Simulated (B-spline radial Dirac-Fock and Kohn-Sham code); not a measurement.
Auger decay of the N3 hole in Cm⁷⁺

System: curium as Cm⁷⁺, [Xe] 4f14 5d10 5f5 6s2 6p4.

Input of the calculation (task.json; shells as n, l, electrons):

```json
{"items": [{
  "Z": 96,
  "q": 7,
  "cfg": [[1, 0, 2], [2, 0, 2], [2, 1, 6], [3, 0, 2], [3, 1, 6], [3, 2, 10], [4, 0, 2], [4, 1, 6], [4, 2, 10], [4, 3, 14], [5, 0, 2], [5, 1, 6], [5, 2, 10], [5, 3, 5], [6, 0, 2], [6, 1, 4]],
  "A": 247,
  "rrms": 5.8153,
  "do": ["binding", "quiet", "decay"],
  "holes": ["K", "L1", "L2", "L3", "M1", "M2", "M3", "M4", "M5", "N1", "N2", "N3", "N4", "N5", "N6", "N7"]
}]}
```

Command: `python xray_run.py task.json out`

Model: independent-particle radiative and Coulomb Auger rates from relativistic LDA hole-state orbitals, with Dirac-Fock energies. Program: an atomic code on a B-spline grid. Kinetic energies are configuration averages from the vacuum level; the two-hole energies are estimated from single-hole states.

```
transition  kinetic energy (eV)  width (meV)  share (%)
   N3-N4O4                30.30          204        2.8
   N3-N4O5                41.35          305        4.2
   N3-N5O4                83.25         1300       17.9
   N3-N5O5                95.34         1570       21.5
   N3-N5P1                174.8          271        3.7
   N3-N6O1                198.6         99.5        1.4
   N3-N5P2                201.0          176        2.4
   N3-N7O1                212.7          234        3.2
   N3-N5P3                217.7          178        2.4
   N3-N5O7                220.4         98.2        1.3
   N3-N7O2                288.7          181        2.5
   N3-N6O3                    –          541        7.4
   N3-N7O3                    –          657        9.0
   N3-N7O5                491.6          113        1.5
   N3-O3O4                    –         92.7        1.3
   N3-O3O5                    –          124        1.7
```

A dash stands for an energy that rests on an unreliable hole state.

Coster-Kronig rates are the weakest part of this model and often come out 1.5 to 2.5 times too large. The listed channels hold 84 % of the non-radiative rate. Summed by principal shells, of 7.29 eV in all: NNO 77.7 %, NNP 12.9 %, NOO 7.4 %, NOP 1.1 %, NNN 0.9 %.
